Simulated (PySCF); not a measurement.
**Radial density of Ra⁸¹⁺ (radium, charge +81)**

UHF, [He] 2s2 2p3, high-spin 4S determinant. Calculation: PySCF 2.14, in an uncontracted even-tempered set (18 s from 68 bohr⁻², ratio 2.2; 13 p from 88 bohr⁻², ratio 2.2; 5 d from 320 bohr⁻², ratio 2.4; 5 f from 490 bohr⁻², ratio 2.4; 4 g from 730 bohr⁻², ratio 2.4); the spin-free X2C one-electron Hamiltonian (Gaussian nucleus).

```json
{"r (bohr)": "0.0122", "4πr²ρ (e/bohr)": "108.1", "4πr²(ρα − ρβ)": "8.8041"}
{"r (bohr)": "0.0206", "4πr²ρ (e/bohr)": "72.37", "4πr²(ρα − ρβ)": "26.1387"}
{"r (bohr)": "0.0346", "4πr²ρ (e/bohr)": "80.26", "4πr²(ρα − ρβ)": "49.3363"}
{"r (bohr)": "0.0582", "4πr²ρ (e/bohr)": "76.23", "4πr²(ρα − ρβ)": "42.1533"}
{"r (bohr)": "0.0979", "4πr²ρ (e/bohr)": "17.40", "4πr²(ρα − ρβ)": "9.2778"}
{"r (bohr)": "0.165", "4πr²ρ (e/bohr)": "0.3524", "4πr²(ρα − ρβ)": "0.2038"}
{"r (bohr)": "0.277", "4πr²ρ (e/bohr)": "0.0001560", "4πr²(ρα − ρβ)": "0.0001"}
```

Densities and radii are taken from the X2C orbitals without a picture-change correction, which distorts them close to the nucleus.

Spin-orbit coupling, which splits the p, d and f shells strongly at this Z, is absent. Spin-orbit coupling is strong in this species (close to jj coupling), so the high-spin LS determinant is a model state, not a physical level.
